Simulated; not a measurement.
Relaxation of CH₄BClS (8 atoms, charge 0, multiplicity 1), to a largest force component of 0.015 eV/Å in at most 40 steps.

Method: RKS r2SCAN-D4/6-31G*.

```xyz
8
Properties=species:S:1:pos:R:3:forces:R:3
S 0.176 0.849 -1.536 -2.08 1.42 -0.79
C -0.395 0.186 0.042 -0.34 -0.76 0.77
B 0.778 -0.634 0.657 1.44 -0.56 0.65
Cl 0.702 -2.428 1.009 -0.09 1.52 -0.32
H -1.121 1.498 -1.774 2.12 -0.88 0.04
H -1.264 -0.462 -0.118 -0.14 0.17 0.06
H -0.649 1.009 0.740 0.07 -0.23 -0.19
H 1.866 -0.075 0.924 -0.99 -0.67 -0.22
```

Question: Where does it end, and by what steps?

Answer: The forces met the threshold. The force dipped under the threshold on the way, but the program's further checks kept it going. After 21 steps the energy has fallen by 0.351 eV; Cl4 moved furthest, 0.96 Å.

```tsv
step	energy less start (eV)	largest force component (eV/Å)	accepted
0	0.0000	2.122	yes
1	-0.2699	0.749	yes
2	-0.3147	0.370	yes
3	-0.3184	0.292	yes
4	-0.3230	0.113	yes
5	-0.3300	0.076	yes
6	-0.3361	0.305	yes
7	-0.3454	0.076	yes
8	-0.3479	0.038	yes
9	-0.3464	0.212	no
10	-0.3446	0.246	no
11	-0.3485	0.052	yes
12	-0.3470	0.212	no
13	-0.3494	0.011	yes
14	-0.3499	0.032	yes
15	-0.3500	0.039	yes
16	-0.3503	0.041	yes
17	-0.3505	0.040	yes
18	-0.3493	0.125	no
19	-0.3507	0.019	yes
20	-0.3508	0.013	yes
21	-0.3508	0.014	yes
```

```xyz
8
Properties=species:S:1:pos:R:3
S 0.159 1.285 -1.308
C -0.380 0.069 -0.050
B 0.848 -0.668 0.581
Cl 0.547 -1.903 1.798
H -1.069 1.733 -1.644
H -1.057 -0.678 -0.488
H -0.944 0.561 0.756
H 1.989 -0.456 0.299
```

Whether the end is a true minimum wasn't checked by a vibrational analysis.

Time of the run: 100 s on 1 thread of Arm Neoverse V1, with other jobs on the host, peak memory 0.16 GiB.
